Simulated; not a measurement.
Reactions of `C[O][Sn][Cl]`.

Gas-phase electronic energies from the program, PBE0-D4/def2-TZVP geometries. CBS: MP2 limit from def2 TZ/QZ plus the TZ coupled-cluster correction, frozen cores. This one scheme is used for every species. def2 core potentials past Kr. For Sn outer-core shells are correlated without core-valence functions, which leaves a few kJ/mol of doubt a bond. One conformer a species, not always the lowest.

Problem. Order these by ΔE at CCSD(T)/CBS, lowest first. (An estimate is asked.)
A. `C[O][Sn][Cl]` + propane → `C[CH](C)[Sn][Cl]` + CH₃OH
B. `C[O][Sn][Cl]` + `C#CSC` → `C[S][Sn][Cl]` + `C#COC`
C. `C[O][Sn][Cl]` + CH₃SH → `C[O][Sn][S]C` + HCl
D. `C[O][Sn][Cl]` + CH₃OH → `C[O][Sn][O]C` + HCl

Solution. B (+7.9 kcal/mol), C (+13.9 kcal/mol), D (+19.0 kcal/mol), A (+27.3 kcal/mol).

Largest T1 diagnostic: 0.017, for `C[O][Sn][O]C`.

Wall times of runs on species here: PBE0-D4/def2-TZVP vibrational analysis (8 runs), 1.5 s to 2.6 min each. They ran on 2 to 8 threads of various Arm Neoverse and Intel Xeon processors (where recorded). Some shared hosts; development build.
